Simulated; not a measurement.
Ru37+, configuration [He] 2s2 2p2 3p1 (not the ground configuration).

Calculated with a radial shooting solver on a logarithmic mesh with Libxc functionals: Dirac Kohn-Sham, PBEsol, spin-unpolarised, spherical densities, point nucleus; open shells fill j = l - 1/2 first.

Energy parts (eV):
total: -79610.815
kinetic: 84261.775
electron-nucleus: -168486.896
Hartree: 5942.564
exchange-correlation: -1328.258

Orbitals (lengths in bohr, moments of r in powers of bohr; <r^-3> diverges for s and p1/2):
[
 {"orbital": "1s1/2", "occ.": "2", "eigenvalue (eV)": "-24807.85", "<r^-3>": "-", "<r^2>": "0.001500", "<r^4>": "5.807e-06", "small-component weight": "2.59e-02"},
 {"orbital": "2s1/2", "occ.": "2", "eigenvalue (eV)": "-5610.714", "<r^-3>": "-", "<r^2>": "0.02250", "<r^4>": "0.0008482", "small-component weight": "5.94e-03"},
 {"orbital": "2p1/2", "occ.": "2", "eigenvalue (eV)": "-5463.871", "<r^-3>": "-", "<r^2>": "0.01648", "<r^4>": "0.0005257", "small-component weight": "5.88e-03"},
 {"orbital": "2p3/2", "occ.": "0", "eigenvalue (eV)": "-5314.859", "<r^-3>": "3163", "<r^2>": "0.01758", "<r^4>": "0.0005886", "small-component weight": "5.71e-03"},
 {"orbital": "3p1/2", "occ.": "1", "eigenvalue (eV)": "-2298.981", "<r^-3>": "-", "<r^2>": "0.1082", "<r^4>": "0.01761", "small-component weight": "2.39e-03"},
 {"orbital": "3p3/2", "occ.": "0", "eigenvalue (eV)": "-2258.145", "<r^-3>": "881.4", "<r^2>": "0.1124", "<r^4>": "0.01893", "small-component weight": "2.34e-03"}
]

The highest occupied level is 3p1/2 at -2299.0 eV. The configuration is held as typed, so some empty levels lie below it. Summed over all electrons, <r^2> = 0.1891 bohr^2, which gives a Langevin (diamagnetic) susceptibility term of -0.15 x 10^-6 cm^3/mol. The density falls to 0.001 e/bohr^3 at r = 0.78 bohr.

Time and hardware: the calculation behind this took 0.07 s on one thread (processor not recorded).
